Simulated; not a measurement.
Reactions of C2H5B, SMILES `BC=C`.

Calculated with an electronic-structure code (gas phase, PBE0-D4/def2-TZVP geometries, no zero-point term in ΔE). CCSD(T)/CBS adds triple-zeta CCSD(T) − MP2 to the extrapolated MP2 energy (def2 sets, frozen cores). This one scheme is used for every species, atoms too. No spin–orbit coupling; open shells (•) take unrestricted orbitals. Spin–orbit coupling would lower the free atoms: a little for B, C. Elements past krypton have def2 core potentials. For Te outer-core shells are correlated without core-valence functions, so the limit isn't a true one: a few kJ/mol of doubt a bond, and 10 to 20 or more in all where bonds break to atoms. One conformer a species, not always the lowest.

| reaction | HF/CBS(def2) (kJ/mol) | CCSD(T)/CBS(def2) (kJ/mol) |
| --- | --- | --- |
| `BC=C` + fluoromethane → `C=CCF` + BH₃ | 50 | 53 |
| `BC=C` + `[SiH3][SiH2]N[SiH2]Cl` → `BN([SiH2][SiH3])[SiH2]Cl` + ethylene | -89 | -99 |
| `BC=C` + H₂Te → `B[TeH]` + ethylene | -38 | -57 |
| `BC=C` → B• + 2 C• + 5 H• | 2402 | 3082 |
| `BC=C` + `CBNC` → `BN(C)BC` + ethylene | -72 | -78 |
| `BC=C` + acetic acid → `BOC(C)=O` + ethylene | -89 | -84 |
| `BC=C` + `CCS` → `C=CSCC` + BH₃ | 72 | 56 |
| `BC=C` + `C[SiH](O)F` → `BO[SiH](C)F` + ethylene | -120 | -112 |
| `BC=C` + `CN[SiH2]N` → `BN(C)[SiH2]N` + ethylene | -103 | -119 |

Largest T1 diagnostic: 0.015, for `B[TeH]`.

Wall times of runs on species here (3 to 15 atoms): PBE0-D4/def2-TZVP relaxation (19 runs), 1.4 to 84 s each on 2 to 4 threads, plus one NVIDIA H100 GPU for 2 of the runs; PBE0-D4/def2-TZVP vibrational analysis (14 runs), 1.5 s to 6.3 min each on 2 to 4 threads. They ran on various AMD EPYC, Arm Neoverse and Intel Xeon processors (where recorded). Some hosts and some GPUs were shared with other jobs. The program was a development build.
